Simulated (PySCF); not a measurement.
A series of related compounds: `C#Cc1csc(C#C)p1`, C₇H₃PS; SMILES C#Cc1pcc(C(C)C)s1, C₈H₉PS; `InChI=1S/C6H5PS/c1-3-6-7-4-5(2)8-6/h1,4H,2H3`; SMILES C#Cc1pc(C(F)(F)F)cs1, C₆H₂F₃PS; `InChI=1S/C6H5PS/c1-3-6-7-5(2)4-8-6/h1,4H,2H3`; SMILES C#Cc1pc(OC)cs1, C₆H₅OPS; SMILES C#Cc1pc(CC)cs1, C₇H₇PS; SMILES C#Cc1pcc(OC)s1, C₆H₅OPS; `C#Cc1pc(C(=O)OC)cs1`, C₇H₅O₂PS; SMILES C#Cc1pcc(N(C)C)s1, C₇H₈NPS; SMILES P1=C(C#C)SC([SiH3])=C1, C₅H₅PSSi; `C#Cc1pccs1`, C₅H₃PS.

[PySCF: PBE0/pcSseg-1 with gauge-including orbitals; coordinates at the GFN2-xTB level; fast rotation and ring inversion assumed for equivalent nuclei; gas phase; one computed conformer; no relativistic terms]

Chemical shifts δ = σref − σ; CS2 for ³³S (σref 503.73); ³¹P (σref 318.38) against H3PO4, all at this level.

(1) How does the ³³S shift change along the series?

(2) How does the ³¹P shift change along the series?

## Answers

(1) 
```
            compound                 change  δ (ppm)  HOMO–LUMO gap (eV)
     C#Cc1csc(C#C)p1  H replaced by ethynyl      365                4.66
   C#Cc1pcc(C(C)C)s1      H replaced by iPr      358                4.56
       C#Cc1pcc(C)s1      H replaced by CH3      376                4.55
C#Cc1pc(C(F)(F)F)cs1      H replaced by CF3      384                4.69
       C#Cc1pc(C)cs1      H replaced by CH3      365                4.68
      C#Cc1pc(OC)cs1     H replaced by OCH3      339                4.45
      C#Cc1pc(CC)cs1     H replaced by C2H5      366                4.67
      C#Cc1pcc(OC)s1     H replaced by OCH3      330                4.38
 C#Cc1pc(C(=O)OC)cs1   H replaced by COOCH3      381                4.70
   C#Cc1pcc(N(C)C)s1     H replaced by NMe2      306                4.09
  C#Cc1pcc([SiH3])s1     H replaced by SiH3      411                4.60
          C#Cc1pccs1                   base      373                4.69
```

(2) 
```json
{"compound": "C#Cc1csc(C#C)p1", "change": "H replaced by ethynyl", "δ (ppm)": "292.4", "HOMO–LUMO gap (eV)": "4.66"}
{"compound": "C#Cc1pcc(C(C)C)s1", "change": "H replaced by iPr", "δ (ppm)": "275.4", "HOMO–LUMO gap (eV)": "4.56"}
{"compound": "C#Cc1pcc(C)s1", "change": "H replaced by CH3", "δ (ppm)": "280.1", "HOMO–LUMO gap (eV)": "4.55"}
{"compound": "C#Cc1pc(C(F)(F)F)cs1", "change": "H replaced by CF3", "δ (ppm)": "267.2", "HOMO–LUMO gap (eV)": "4.69"}
{"compound": "C#Cc1pc(C)cs1", "change": "H replaced by CH3", "δ (ppm)": "280.6", "HOMO–LUMO gap (eV)": "4.68"}
{"compound": "C#Cc1pc(OC)cs1", "change": "H replaced by OCH3", "δ (ppm)": "217.3", "HOMO–LUMO gap (eV)": "4.45"}
{"compound": "C#Cc1pc(CC)cs1", "change": "H replaced by C2H5", "δ (ppm)": "278.4", "HOMO–LUMO gap (eV)": "4.67"}
{"compound": "C#Cc1pcc(OC)s1", "change": "H replaced by OCH3", "δ (ppm)": "277.2", "HOMO–LUMO gap (eV)": "4.38"}
{"compound": "C#Cc1pc(C(=O)OC)cs1", "change": "H replaced by COOCH3", "δ (ppm)": "286.5", "HOMO–LUMO gap (eV)": "4.70"}
{"compound": "C#Cc1pcc(N(C)C)s1", "change": "H replaced by NMe2", "δ (ppm)": "285.8", "HOMO–LUMO gap (eV)": "4.09"}
{"compound": "C#Cc1pcc([SiH3])s1", "change": "H replaced by SiH3", "δ (ppm)": "273.8", "HOMO–LUMO gap (eV)": "4.60"}
{"compound": "C#Cc1pccs1", "change": "base", "δ (ppm)": "271.9", "HOMO–LUMO gap (eV)": "4.69"}
```

Timing: 12 timed runs behind this (PBE0/pcSseg-1 NMR shielding; inputs of 10 to 19 atoms) took 12 s to 2.9 min of wall time each (median 42 s), on one thread of various Arm Neoverse and Intel Xeon processors (where recorded). Some hosts were shared with other jobs, which can slow a run.
